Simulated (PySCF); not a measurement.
`C[O][Ti]([CH3])([CH3])[O]C` (TiMe2(OMe)2) (singlet state). Method: PBE0-D3(BJ)/def2-SVP geometry optimisation, gas phase (PySCF).

```
atom  x, y, z in Å
Ti1    0.2767    0.1529    0.1951
C2     0.2766    0.6339    2.2089
H3    -0.7089    0.4440    2.6662
H4     0.5242    1.7026    2.3285
H5     1.0344    0.0235    2.7290
C6     2.1728    0.5996   -0.5075
H7     2.2675    0.3621   -1.5804
H8     2.9142    0.0070    0.0554
H9     2.3781    1.6738   -0.3616
O10   -0.8791    1.1985   -0.6188
C11   -1.9274    1.7329   -1.3434
H12   -1.8796    1.4209   -2.4018
H13   -1.8967    2.8359   -1.3124
H14   -2.9007    1.4080   -0.9348
O15    0.0452   -1.5834    0.0562
C16   -0.3562   -2.8771   -0.2166
H17    0.4455   -3.4332   -0.7334
H18   -1.2533   -2.8923   -0.8607
H19   -0.5961   -3.4161    0.7167
```

**Question.** Where is the centre of mass (commonest isotopes), and what is the radius of gyration?

**Answer.** Mass 140.032 u; centre at (0.016, 0.017, 0.017) Å; Rg = √(Σ m r²/M) = 1.968 Å. As Ia + Ib + Ic = 2 Σ m r², the three principal moments sum to 1085.2 u·Å².

**Question.** What is the longest distance between nuclei?

**Answer.** H13···H17, 6.72 Å; the next longest distance is 6.70 Å.

**Question.** Work out the bond lengths C6–H8, C11–H12, C11–H14, C16–H18 in Å.

**Answer.** For C6–H8 the difference vector is (0.7414, -0.5926, 0.5629) Å, of length 1.1035 Å. C6–H8 1.103; C11–H12 1.104; C11–H14 1.104; C16–H18 1.104 Å.

**Question.** What are the angles H3–C2–H5, H3–C2–H4, H7–C6–H9, H13–C11–H14, O15–C16–H17, O15–C16–H18?

**Answer.** From the scalar product of the two bond vectors; for H3–C2–H5 it is -0.3931 Å² over 1.1029 × 1.1033 Å², cos θ = -0.3230. H3–C2–H5 108.8°; H3–C2–H4 108.8°; H7–C6–H9 108.8°; H13–C11–H14 107.9°; O15–C16–H17 110.7°; O15–C16–H18 111.3°.

**Question.** How far are the heavy atoms from their best plane (unweighted least squares)?

**Answer.** 0.885 Å rms; Ti1 0.00, C2 1.66, C6 1.65, O10 0.01, C11 0.00, O15 0.01, C16 0.00 Å (magnitudes).

**Question.** Give the dihedral angles C6–Ti1–C2–H3, C2–Ti1–C6–H8, C2–Ti1–C6–H7, C2–Ti1–C6–H9, O10–Ti1–C2–H4.

**Answer.** C6–Ti1–C2–H3 179° (antiperiplanar); C2–Ti1–C6–H8 59° (synclinal); C2–Ti1–C6–H7 179° (antiperiplanar); C2–Ti1–C6–H9 -60° (synclinal); O10–Ti1–C2–H4 -58° (synclinal). Dihedral signs follow IUPAC: positive where, seen along the central bond, the front bond turns clockwise onto the rear one.

**Question.** How far apart are these pairs, which share no bond: H3···H9, H4···H12, H5···O15, H5···H19, O10···H18?

**Answer.** H3···H9 4.496 Å (4 bonds apart); H4···H12 5.314 Å (5 bonds apart); H5···O15 3.272 Å (3 bonds apart); H5···H19 4.306 Å (5 bonds apart); O10···H18 4.115 Å (4 bonds apart).

**Question.** What is the repulsion energy of the bare nuclei, Σ ZA·ZB/RAB?

**Answer.** 484.90 Eh over 171 pairs, with full nuclear charges and distances in bohr; the largest single term is 53.00 Eh (Ti1 with O15).

**Question.** Write the matrix of distances between heavy atoms (Å, lower triangle).

**Answer.** 
```
Ti1   0.000
C2    2.070  0.000
C6    2.071  3.313  0.000
O10   1.758  3.106  3.112  0.000
C11   3.118  4.323  4.335  1.382  0.000
O15   1.757  3.099  3.100  3.008  4.105  0.000
C16   3.123  4.314  4.309  4.129  4.999  1.382  0.000
```

The point group is Cs within 0.08 Å; differences among equivalent distances and angles are scatter left by the optimiser. Whether it is a minimum is left open (no frequencies).

Hardware: one thread of an Intel Xeon at 2.50 GHz, on a shared host. Cost: 8.2 min wall, 0.74 GiB resident at most. These figures are those of the optimisation.
